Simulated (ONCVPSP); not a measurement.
## Logarithmic derivatives: phosphorus, ONCV

P (Z = 15), optimised norm-conserving Vanderbilt (ONCV), made with ONCVPSP 4.0.1 (LDA (Perdew-Wang 92), scalar-relativistic). Core [Ne], reference 3s2 3p3. Waves: 3s: rc 1.35 bohr, ncon 3, nbas 7, qcut 5.6 1/bohr, 2 projectors, debl 0.7 Ha; 3p: rc 1.35 bohr, ncon 4, nbas 9, qcut 5.5 1/bohr, 3 projectors, debl 2.3 Ha. Local part: polynomial inside 1.30 bohr (lpopt 5, dvloc0 0 Ha). Core correction: polynomial model core, fcfact 0.6.

The phase is arctan(r·R′/R) of the radial function R(r), unwrapped; energies in Ha, scanned from -2 to 5 Ha. A pole is an energy at which the radial function vanishes at the test radius. The pseudo phase is shifted by a multiple of π to meet the all-electron one at the reference energy, and phase errors are pseudo minus all-electron; the curves can meet again beyond the range given. Levels narrower than the energy grid can be missing from the lists of poles.

| channel | radius (bohr) | reference energy (Ha) | poles, all-electron | poles, pseudo | unbroken range about the reference energy with phases within 0.05 rad | phase error 1 Ha above the reference energy (rad) |
| --- | --- | --- | --- | --- | --- | --- |
| s | 1.37 | -0.52 | 4.22 | 3.31 | below 3.2 | +0.000 |
| p | 1.37 | -0.21 | 4.47 | 4.47 | the whole range | +0.000 |

Note: ghosts flagged at negative energy: p at -91.4 eV; GHOST(+) flagged for s at 107.9 eV. A true bound ghost makes a file unfit for plane-wave use.

Phases in the s channel:

```csv
E (Ha),all-electron,pseudo
-1.98,0.728,0.725
-1.80,0.640,0.637
-1.62,0.534,0.532
-1.44,0.409,0.407
-1.26,0.262,0.261
-1.08,0.097,0.096
-0.90,-0.082,-0.082
-0.72,-0.264,-0.264
-0.54,-0.437,-0.437
-0.36,-0.593,-0.594
-0.18,-0.730,-0.730
0.00,-0.845,-0.845
0.18,-0.942,-0.942
0.36,-1.023,-1.023
0.54,-1.091,-1.091
0.72,-1.149,-1.149
0.90,-1.199,-1.199
1.08,-1.242,-1.242
1.26,-1.279,-1.280
1.44,-1.312,-1.313
1.62,-1.341,-1.343
1.80,-1.366,-1.370
1.98,-1.390,-1.394
2.16,-1.411,-1.417
2.34,-1.430,-1.439
2.52,-1.448,-1.460
2.70,-1.464,-1.481
2.88,-1.479,-1.503
3.06,-1.494,-1.527
3.24,-1.507,-1.556
3.42,-1.520,-1.596
3.60,-1.532,-1.666
3.78,-1.544,-1.857
3.96,-1.555,-3.385
4.14,-1.566,-4.369
4.32,-1.577,-4.513
4.50,-1.587,-4.571
4.68,-1.597,-4.604
4.86,-1.607,-4.627
```

The ONCVPSP run behind this took 2.5 s (wall time) on one thread (processor not recorded).
